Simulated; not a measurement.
Coupled-cluster diagnostics for ZnMe(SeMe) (C2H6SeZn).

Geometry of the singlet (PBE-D4/def2-SVP):

```tsv
atom	x (Å)	y (Å)	z (Å)
Zn1	0.115	0.966	0.071
C2	-1.284	1.775	1.152
H3	-1.241	1.413	2.199
H4	-2.289	1.537	0.746
H5	-1.177	2.879	1.168
Se6	1.770	-0.006	-1.212
C7	1.103	-1.871	-1.042
H8	1.101	-2.207	0.011
H9	1.808	-2.504	-1.614
H10	0.094	-1.982	-1.480
```

Correlated methods freeze 20 core orbitals; core or outer-core shells of Se are correlated, in sets that lack core-valence functions.

**Question.** Estimate the CCSD(T) correlation energy, the shares of MP2 and (T), T1 and the reference's ⟨S²⟩ for: charge 0, singlet, own geometry in def2-TZVP; and the rough time on 4 threads of Intel Xeon Platinum 8259CL on a shared host.

**Answer.** 
```
                          state      basis  correlation (eV)  MP2 share (%)  (T) share (%)     T1  ⟨S²⟩ (pure)  wall time
charge 0, singlet, own geometry  def2-TZVP           -29.208           97.2            3.3  0.012  0.00 (0.00)       75 s
```
Customary marks for T1 are 0.02 (closed shells), 0.045 (open shells) and about 0.05 (3d metals). T1 stays under 0.02 throughout.
